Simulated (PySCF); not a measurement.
**What settings do to a single point of [Nd(amd)]2+**

The sound run of [Nd(amd)]2+ (singlet in the valence; each metal's 4f electrons, 3 of them, lie in its core potential, out of spins and levels) uses PySCF 2.14.0, RKS TPSS, Nd lcecp-1-SVP with ECP49, N def2-SVP, C def2-SVP, H def2-SVP; non-relativistic Hamiltonian with scalar-relativistic core potentials where named; density fitting; no spin-orbit coupling, grid (50, 194), threshold 1e-8 Eh and 55 cycles, at the relaxed geometry:

```xyz
7

Nd    0.0000    0.0000   -0.2737
N     1.1327    0.0000    1.6495
N    -1.1327    0.0000    1.6495
C     0.0000    0.0000    2.3797
H     0.0000    0.0000    3.4851
H     2.0327    0.0000    2.1476
H    -2.0327    0.0000    2.1476
```

There Nd1 has a Mulliken charge of 1.70 e and the dipole about the centre of mass is 0.07 D. Each run below changes one thing and starts from free metal ions and neutral atoms unless it says otherwise; with 55 cycles, smearing, a level shift and second-order steps follow where DIIS fails, and their cycles count. Energy shifts count from the sound run. On f atoms grids over 110 angular points are at least (60, 302).

```
                                                       change    outcome  cycles  energy shift (eV)  largest force component (eV/Å)  charge on Nd1 (e)  dipole about the centre of mass (D)
start from a density of up to 30 smeared cycles (not counted)  converged       8             0.0000                            0.00               1.70                                 0.07
                                       all coordinates × 1.05  converged      10               0.52                            2.25               1.76                                 0.13
                          spin (2S) set to 1, limit 69 cycles    refused       –                  –                               –                  –                                    –
                                                grid (10, 14)  converged      11              -1.16                            3.07               1.40                                 1.30
```

How does the run with this change end: threshold 0.0001?

outcome converged, cycles 8, energy shift (eV) 0.0000, largest force component (eV/Å) 0.00, charge on Nd1 (e) 1.70, dipole about the centre of mass (D) 0.07.

Unsound on purpose, so not properties of the compound: grid (10, 14).

Forces carry noise of the integration grid, about 0.01 to 0.03 eV/Å.

No frequency check is given that shows the relaxed geometry to be a minimum. An lcecp potential fixes the number of 4f electrons, so in runs with it no electron can move into or out of that shell.

Run times: 6 of the runs behind this (PySCF; inputs of 7 atoms) needed 3.3 to 41 s of wall time each (median 5.6 s), on 2 threads of Arm Neoverse V1. The hosts were shared with other jobs, which can slow a run.
